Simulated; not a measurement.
Program: an electronic-structure code. Geometries: PBE0-D4/def2-TZVP. ΔE: electronic, gas phase. CCSD(T)/CBS is the MP2 limit (def2-TZVPP, def2-QZVPP) plus CCSD(T) − MP2 in def2-TZVPP, frozen cores. This one scheme is used for every species. DFT in def2-TZVPP. One conformer a species, not always the lowest.

Consider the ligand exchange at the Si–C bond: `OC[SiH](O)F` + `N[SiH2]F` → `O[SiH](F)N[SiH2]F` + CH₃OH.

`OC[SiH](O)F`:

Cartesian coordinates in Å:
```
O 0.420 -1.482 0.703
C 0.373 -0.792 -0.552
Si -0.197 0.964 -0.225
O -1.598 0.939 0.607
F 0.964 1.615 0.670
H 1.151 -1.122 1.213
H -0.358 -1.323 -1.168
H 1.331 -0.850 -1.083
H -0.393 1.831 -1.404
H -1.694 0.222 1.239
```

`N[SiH2]F`:

Cartesian coordinates in Å:
```
N -0.965 -0.216 0.346
Si 0.638 0.101 -0.107
F 0.816 0.630 -1.611
H -1.607 0.521 0.586
H -1.446 -1.050 0.052
H 1.401 -1.163 -0.030
H 1.163 1.176 0.764
```

`O[SiH](F)N[SiH2]F`:

Cartesian coordinates in Å:
```
O -1.818 0.093 1.767
Si -0.445 0.660 1.097
F 0.436 1.061 2.354
N 0.351 -0.516 0.140
Si 0.934 -0.368 -1.462
F -0.142 -0.889 -2.527
H -2.460 -0.321 1.189
H -0.637 1.859 0.260
H 0.478 -1.422 0.573
H 2.132 -1.217 -1.636
H 1.171 1.061 -1.755
```

CH₃OH:

Z-matrix (Å, degrees):
```
C
O 1 1.409
H 1 1.097 2 112.4
H 1 1.090 2 107.0 3 -118.5
H 1 1.097 2 112.4 3 123.0
H 2 0.959 1 108.5 3 -61.6
```

```
    level  ΔE (kJ/mol)
revPBE-D4        -74.4
  ωB97X-V        -81.9
```

(1) What does CCSD(T)/CBS give? (An estimate is asked.)

Largest T1 diagnostic among the species: 0.012.

Results:

(1) Computed: -87.6 kJ/mol. The listed levels differ from it by 13.2, 5.7 kJ/mol.

In def2-TZVPP, CCSD(T) changes the Hartree–Fock value by +11.2 kJ/mol (the triples alone add +1.5 kJ/mol) and MP2 changes it by +9.3 kJ/mol. From r2SCAN to r2SCAN0 (25 % exact exchange), in def2-TZVPP and without D4, ΔE moves by −4.0 kJ/mol.

CCSD(T)/CBS has its own doubt, a few kJ/mol and more with outer-core shells, so smaller differences from it don't rank the levels.

Wall-clock times of runs on species here (6 to 11 atoms): revPBE-D4/def2-TZVPP single point (4 runs), 1.1 to 2.2 s each on 2 to 4 threads, plus one NVIDIA H100 GPU for one of the runs; wB97X-V/def2-TZVPP single point (4 runs), 3.6 to 7 s each on 2 to 4 threads, plus one NVIDIA H100 GPU for one of the runs; CCSD(T)/def2-TZVPP single point (4 runs), 3 s to 2.6 min each on 2 to 4 threads, plus one NVIDIA H100 GPU for one of the runs; CCSD(T)/def2-QZVPP single point, 87 s on 2 threads. They ran on AMD EPYC 7R13 or Arm Neoverse V1 (where recorded). Some hosts and some GPUs were shared with other jobs. The program was a development build.
